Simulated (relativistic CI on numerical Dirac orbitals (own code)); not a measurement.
## Bk⁴⁰⁺: sensitivity of the levels to the model

Base calculation: Dirac-Coulomb-Breit CI, KLI orbitals optimised for each configuration, model QED (radiative potential, 1s self-energy scaled to tabulated hydrogen-like ionisation energies), unscaled Slater integrals.

Configuration list (outside the closed core [Ar] 3d10): 4s²4p⁶4d¹⁰4f¹¹, 4s²4p⁶4d⁹4f¹², 4s²4p⁶4d¹⁰4f¹⁰5s, 4s²4p⁶4d⁸4f¹³, 4s²4p⁶4d¹⁰4f⁹5s², 4s²4p⁶4d¹⁰4f¹⁰5p, 4s²4p⁵4d¹⁰4f¹², 4s²4p⁶4d¹⁰4f¹⁰5d, 4s4p⁶4d¹⁰4f¹², 4s²4p⁴4d¹⁰4f¹³, 4s²4p⁵4d⁹4f¹³, 4p⁶4d¹⁰4f¹³, 4s4p⁶4d⁹4f¹³, 4s4p⁶4d¹⁰4f¹¹5s, 4s4p⁵4d¹⁰4f¹³, 4p⁶4d¹⁰4f¹²5s. Levels of other configurations are missing.

The lowest level and the first level of each name with at least 55 % of one term (blank where a level has no safe partner in the second run):

```
                  Level  Base (cm⁻¹)  Shift (cm⁻¹)
 4s²4p⁶4d¹⁰4f¹¹ ⁴I°15/2            0             0
  4s²4p⁶4d¹⁰4f¹¹ ²D°5/2       106788          +199
 4s²4p⁶4d¹⁰4f¹¹ ⁴I°13/2       122569          -293
  4s²4p⁶4d¹⁰4f¹¹ ⁴F°7/2       171584          -178
 4s²4p⁶4d¹⁰4f¹¹ ²K°15/2       180818          -164
  4s²4p⁶4d¹⁰4f¹¹ ⁴G°9/2       194333          -154
  4s²4p⁶4d¹⁰4f¹¹ ²P°1/2       211258          -102
 4s²4p⁶4d¹⁰4f¹¹ ²I°13/2       218744          -117
  4s²4p⁶4d¹⁰4f¹¹ ⁴D°7/2       234767           -89
 4s²4p⁶4d¹⁰4f¹¹ ²L°17/2       234845           -85
 4s²4p⁶4d¹⁰4f¹¹ ⁴I°11/2       267065          -520
  4s²4p⁶4d¹⁰4f¹¹ ²G°7/2       303904          -186
 4s²4p⁶4d¹⁰4f¹¹ ²K°13/2       329207          -413
 4s²4p⁶4d¹⁰4f¹¹ ²L°15/2       356485          -379
  4s²4p⁶4d¹⁰4f¹¹ ⁴D°1/2       366472          -351
  4s²4p⁶4d¹⁰4f¹¹ ²F°5/2       391938          +164
4s²4p⁶4d¹⁰4f¹⁰5s ⁶I17/2      2238542          +231
4s²4p⁶4d¹⁰4f¹⁰5s ⁶I15/2      2364987         +1006
```

At this charge energies of transitions that change n are usually good to better than 1 %, and those within a shell (Δn = 0) to a few per cent. Terms inside the open d or f shell come out 10 to 20 % too wide with unscaled integrals.

(1) One thing was changed in a second run, which moved the levels as shown. Which?
A. configuration mixing switched off
B. only the first 3 configurations
C. QED terms removed
D. one mean potential for all configurations
E. Breit term removed

Results:

(1) D. One mean potential for all configurations. One potential for all configurations removes the relaxation of the orbitals, which moves whole configurations and changes the integrals a little.

LS names give the leading component of a level, which can be under half, so a name can repeat, a term be missing and a line seem to break the LS rules.

Of two timed runs behind this, the shorter needed 1.1 s of wall time and the longer 1.6 s, on one thread (processor not recorded).
